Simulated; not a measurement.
One composition, many first guesses: ZrBr4. Multiplicity 1 throughout.

Level of theory: PBE0-D3(BJ)/def2-TZVP with def2 ECPs, restricted as run.

```csv
,start,first stationary point,final structure,point group,ΔE (kcal/mol)
A,tetrahedral,minimum,"same bonds, tetrahedral",Td,0.0
B,trigonal monopyramidal,minimum,"same bonds, tetrahedral",Td,0.0
C,seesaw,minimum,"same bonds, tetrahedral",Td,0.0
D,square pyramidal with the centre at the apex,minimum,"same bonds, tetrahedral",Td,0.0
E,square planar,first-order saddle (D4h; square planar; against the end: Br–Zr 2.52 against 2.47 Å; sorted bond angles differing by up to 71°),"same bonds, tetrahedral",Td,0.0
```

A symmetric start tends to keep its symmetry and may stop on a saddle point; such points were followed down their imaginary modes. ΔE is the electronic energy of the final structure above the lowest one found. Bonds are judged by distance (1.2 times the sum of covalent radii, 1.32 for bridging hydrogen, 1.5 where pieces are held stiffly; atoms across a flat four-ring of two O, N, S or halogen bridges, and doubly bridged s-block atoms, are not joined). An optimiser finds the nearest stationary point, so a lower structure may exist.
